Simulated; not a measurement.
## Nudged elastic band run: Cl$_{4}$H$_{2}$HfO

Input:

```yaml
crystal:
  periodic: [false, false, false]
  atoms:
    - { symbol: Hf, position_ang: [0.019331, -0.161269, 0.008653] }
    - { symbol: O, position_ang: [-0.138854, -0.171748, 1.985194] }
    - { symbol: H, position_ang: [-0.576075, 0.384271, 2.652297] }
    - { symbol: Cl, position_ang: [2.129945, 0.418857, -0.871603] }
    - { symbol: Cl, position_ang: [-1.26234, 1.751512, -0.446764] }
    - { symbol: Cl, position_ang: [-1.16447, -1.846323, -1.142298] }
    - { symbol: Cl, position_ang: [1.480863, -2.435399, 1.342064] }
    - { symbol: H, position_ang: [0.834702, -1.607701, 2.170257] }
basis:
  gaussian: { orbitals: def2-SVP }
hamiltonian:
  xc: pbe
neb:
  order_check: false
  images: 7
  f_tol: 0.03
  max_iterations: 60
  final_atoms:
    - { symbol: Hf, position_ang: [0.51350978, -0.21849047, -0.01438139] }
    - { symbol: O, position_ang: [-0.53596113, -0.56755914, 2.07943322] }
    - { symbol: H, position_ang: [-1.33387584, -1.13225516, 2.03243866] }
    - { symbol: Cl, position_ang: [1.61360184, -0.2457665, -2.09035117] }
    - { symbol: Cl, position_ang: [0.05600478, 2.07408028, 0.23537371] }
    - { symbol: Cl, position_ang: [-1.3621272, -1.56998123, -0.61628118] }
    - { symbol: Cl, position_ang: [2.31207149, -1.05077545, 1.32034474] }
    - { symbol: H, position_ang: [0.05987828, -0.95705232, 2.75122342] }
  initial_path:
    images:
      - { positions_ang: [[0.019331, -0.161269, 0.008653], [-0.138854, -0.171748, 1.985194], [-0.576075, 0.384271, 2.652297], [2.129945, 0.418857, -0.871603], [-1.26234, 1.751512, -0.446764], [-1.16447, -1.846323, -1.142298], [1.480863, -2.435399, 1.342064], [0.834702, -1.607701, 2.170257]] }
      - { positions_ang: [[0.01112507, -0.11897626, 0.00860014], [-0.09987599, -0.13501291, 2.09590241], [-0.65337964, 0.20824039, 2.6823703], [2.18546074, 0.32491609, -0.86877577], [-1.25453502, 1.82946958, -0.53200822], [-1.17098981, -1.89691097, -1.06768404], [1.4834953, -2.38255669, 1.2187029], [0.82180135, -1.49696923, 2.16069227]] }
      - { positions_ang: [[0.00291914, -0.07668352, 0.00854729], [-0.06089798, -0.09827781, 2.20661082], [-0.73068428, 0.03220978, 2.7124436], [2.24097649, 0.23097517, -0.86594855], [-1.24673005, 1.90742715, -0.61725244], [-1.17750962, -1.94749895, -0.99307007], [1.4861276, -2.32971437, 1.09534181], [0.80890069, -1.38623746, 2.15112755]] }
      - { positions_ang: [[-0.00528678, -0.03439078, 0.00849443], [-0.02191997, -0.06154272, 2.31731923], [-0.80798892, -0.14382082, 2.7425169], [2.29649223, 0.13703426, -0.86312132], [-1.23892507, 1.98538473, -0.70249666], [-1.18402942, -1.99808692, -0.91845611], [1.4887599, -2.27687206, 0.97198071], [0.79600004, -1.27550569, 2.14156282]] }
      - { positions_ang: [[-0.01349271, 0.00790196, 0.00844157], [0.01705804, -0.02480762, 2.42802764], [-0.88529356, -0.31985143, 2.7725902], [2.35200797, 0.04309335, -0.8602941], [-1.2311201, 2.0633423, -0.78774088], [-1.19054923, -2.04867489, -0.84384214], [1.4913922, -2.22402975, 0.84861961], [0.78309939, -1.16477393, 2.1319981]] }
      - { positions_ang: [[0.11825791, -0.04869615, 0.00273583], [-0.12119675, -0.1604955, 2.34087904], [-0.99743913, -0.52295236, 2.58755231], [2.16740644, -0.02912161, -1.16780837], [-0.90933888, 2.0660268, -0.53196223], [-1.23344372, -1.92900148, -0.7869519], [1.69656202, -1.93071617, 0.96655089], [0.60229411, -1.11284352, 2.28680443]] }
      - { positions_ang: [[0.25000853, -0.10529425, -0.00296991], [-0.25945154, -0.29618338, 2.25373043], [-1.1095847, -0.7260533, 2.40251443], [1.98280491, -0.10133658, -1.47532264], [-0.58755766, 2.06871129, -0.27618359], [-1.27633822, -1.80932806, -0.73006166], [1.90173184, -1.6374026, 1.08448217], [0.42148883, -1.06091312, 2.44161076]] }
      - { positions_ang: [[0.38175916, -0.16189236, -0.00867565], [-0.39770633, -0.43187126, 2.16658182], [-1.22173027, -0.92915423, 2.21747654], [1.79820338, -0.17355154, -1.7828369], [-0.26577644, 2.07139578, -0.02040494], [-1.31923271, -1.68965464, -0.67317142], [2.10690166, -1.34408903, 1.20241346], [0.24068355, -1.00898272, 2.59641709]] }
      - { positions_ang: [[0.51350978, -0.21849047, -0.01438139], [-0.53596113, -0.56755914, 2.07943322], [-1.33387584, -1.13225516, 2.03243866], [1.61360184, -0.2457665, -2.09035117], [0.05600478, 2.07408028, 0.23537371], [-1.3621272, -1.56998123, -0.61628118], [2.31207149, -1.05077545, 1.32034474], [0.05987828, -0.95705232, 2.75122342]] }
```

Run as:

```bash
$ dft run input.yaml --threads 4 --pin off --max-ram 5120MiB --backend cpu --events-out ev --progress --plain --runs-dir out
```

Output, in part (warnings, iteration lines, the closing report on the highest movable image, with atoms numbered from 0):

```
NEB end point (image 0): max|allowed force component| = 1.687e-2 eV/Å (the criterion of neb.relax_end_points is 1.000e-2)
NEB end point (image 8): max|allowed force component| = 1.027e-2 eV/Å (the criterion of neb.relax_end_points is 1.000e-2)
NEB iter   1: max|band force component| = 8.402e0 eV/Å  barrier→ = 2.4087 eV  barrier← = 3.1826 eV  Δτ_max = 0.2000 Å  (263 SCF iters)
NEB iter   2: max|band force component| = 2.258e0 eV/Å  barrier→ = 0.8461 eV  barrier← = 1.6201 eV  Δτ_max = 0.1999 Å  (251 SCF iters)
NEB iter   3: max|band force component| = 1.538e0 eV/Å  barrier→ = 0.2063 eV  barrier← = 0.9803 eV  Δτ_max = 0.2000 Å  (238 SCF iters)
NEB iter   4: max|band force component| = 2.628e0 eV/Å  barrier→ = 0.0573 eV  barrier← = 0.8313 eV  Δτ_max = 0.1016 Å  (236 SCF iters)
NEB iter   5: max|band force component| = 7.644e-1 eV/Å  barrier→ = 0.0490 eV  barrier← = 0.8229 eV  Δτ_max = 0.1949 Å  (232 SCF iters)
NEB iter   6: max|band force component| = 3.204e0 eV/Å  barrier→ = 0.0210 eV  barrier← = 0.7949 eV  Δτ_max = 0.1006 Å  (227 SCF iters)
NEB iter   7: max|band force component| = 6.501e-1 eV/Å  barrier→ = 0.0219 eV  barrier← = 0.7958 eV  Δτ_max = 0.1951 Å  (218 SCF iters)
NEB iter   8: max|band force component| = 1.224e0 eV/Å  barrier→ = 0.0232 eV  barrier← = 0.7972 eV  Δτ_max = 0.0991 Å  (232 SCF iters)
NEB iter   9: max|band force component| = 9.650e-1 eV/Å  barrier→ = 0.0226 eV  barrier← = 0.7966 eV  Δτ_max = 0.1003 Å  (232 SCF iters)
NEB iter  10: max|band force component| = 4.802e-1 eV/Å  barrier→ = 0.0131 eV  barrier← = 0.7870 eV  CI = image 1  Δτ_max = 0.1976 Å  (216 SCF iters)
NEB iter  11: max|band force component| = 5.852e-1 eV/Å  barrier→ = 0.0074 eV  barrier← = 0.7813 eV  CI = image 1  Δτ_max = 0.0995 Å  (217 SCF iters)
NEB iter  12: max|band force component| = 8.965e-1 eV/Å  barrier→ = 0.0057 eV  barrier← = 0.7796 eV  CI = image 1  Δτ_max = 0.0505 Å  (215 SCF iters)
NEB iter  13: max|band force component| = 4.428e-1 eV/Å  barrier→ = 0.0040 eV  barrier← = 0.7779 eV  CI = image 1  Δτ_max = 0.1001 Å  (204 SCF iters)
NEB iter  14: max|band force component| = 2.185e-1 eV/Å  barrier→ = 0.0063 eV  barrier← = 0.7802 eV  CI = image 1  Δτ_max = 0.1635 Å  (206 SCF iters)
NEB iter  15: max|band force component| = 3.525e-1 eV/Å  barrier→ = 0.0050 eV  barrier← = 0.7789 eV  CI = image 1  Δτ_max = 0.0819 Å  (213 SCF iters)
NEB iter  16: max|band force component| = 1.724e-1 eV/Å  barrier→ = 0.0047 eV  barrier← = 0.7786 eV  CI = image 1  Δτ_max = 0.0464 Å  (207 SCF iters)
NEB iter  17: max|band force component| = 1.355e-1 eV/Å  barrier→ = 0.0046 eV  barrier← = 0.7785 eV  CI = image 1  Δτ_max = 0.0305 Å  (209 SCF iters)
NEB iter  18: max|band force component| = 4.798e-2 eV/Å  barrier→ = 0.0045 eV  barrier← = 0.7784 eV  CI = image 1  Δτ_max = 0.0726 Å  (212 SCF iters)
NEB iter  19: max|band force component| = 1.926e-1 eV/Å  barrier→ = 0.0045 eV  barrier← = 0.7784 eV  CI = image 1  Δτ_max = 0.0362 Å  (208 SCF iters)
NEB iter  20: max|band force component| = 7.100e-2 eV/Å  barrier→ = 0.0045 eV  barrier← = 0.7784 eV  CI = image 1  Δτ_max = 0.0281 Å  (215 SCF iters)
NEB iter  21: max|band force component| = 9.040e-2 eV/Å  barrier→ = 0.0044 eV  barrier← = 0.7784 eV  CI = image 1  Δτ_max = 0.0140 Å  (214 SCF iters)
NEB iter  22: max|band force component| = 3.105e-2 eV/Å  barrier→ = 0.0044 eV  barrier← = 0.7784 eV  CI = image 1  Δτ_max = 0.0077 Å  (218 SCF iters)
NEB iter  23: max|band force component| = 1.943e-2 eV/Å  barrier→ = 0.0044 eV  barrier← = 0.7784 eV  CI = image 1  Δτ_max = 0.0000 Å  (557 SCF iters)
Total energy: -53446.32909562 eV, -1964.1163670411 hartree
Atom 0 at     0.067837    -0.236333     0.004748 Å, force     0.000052     0.000036     0.000417 eV/Å
Atom 1 at    -0.104797    -0.216417     2.020085 Å, force    -0.000274     0.000747    -0.000625 eV/Å
Atom 2 at    -0.551315     0.358311     2.666162 Å, force     0.000028    -0.000174     0.000152 eV/Å
Atom 3 at     2.122491     0.397700    -0.954158 Å, force     0.000099    -0.000120    -0.000021 eV/Å
Atom 4 at    -1.234549     1.690619    -0.333888 Å, force    -0.000065    -0.000090     0.000003 eV/Å
Atom 5 at    -1.138013    -1.851531    -1.211933 Å, force    -0.000055     0.000029     0.000029 eV/Å
Atom 6 at     1.427412    -2.362601     1.355227 Å, force    -0.000423     0.000916     0.000506 eV/Å
Atom 7 at     0.734036    -1.447549     2.151556 Å, force     0.000638    -0.001344    -0.000459 eV/Å
Dipole moment:    -0.117635     0.091483     0.695417 e Å
```

The run converged. Beside the main top the profile has a ripple of under 15 meV (maxima at images 1, 7), which may be a very shallow well or noise. The top lies less than 8 meV above the higher end, about what the thresholds resolve: that end is a shoulder or a very shallow well. A vibrational analysis at the climbing image gives one clearly imaginary mode, 108i cm⁻¹: a first-order saddle point. The orbitals stay closed-shell, which can raise the energy where a bond breaks towards radicals; this wasn't checked here.

Final band (atoms are numbered from 1 in the order of the input):

```tsv
image	path coordinate (Å)	energy (eV)	Cl7–H8 (Å)	O2–H8 (Å)
0	0.00	0.000	1.34	1.74
1	0.30	0.004	1.40	1.50
2	1.01	-0.480	1.99	1.02
3	1.72	-0.678	2.51	0.98
4	2.43	-0.713	2.57	0.98
5	3.14	-0.764	2.62	0.98
6	3.85	-0.762	2.66	0.98
7	4.57	-0.756	2.68	0.98
8	5.28	-0.774	2.67	0.98
```

Time of the run: 4.9 min on 4 threads of Arm Neoverse V2 (shared host), peak memory 0.21 GiB.
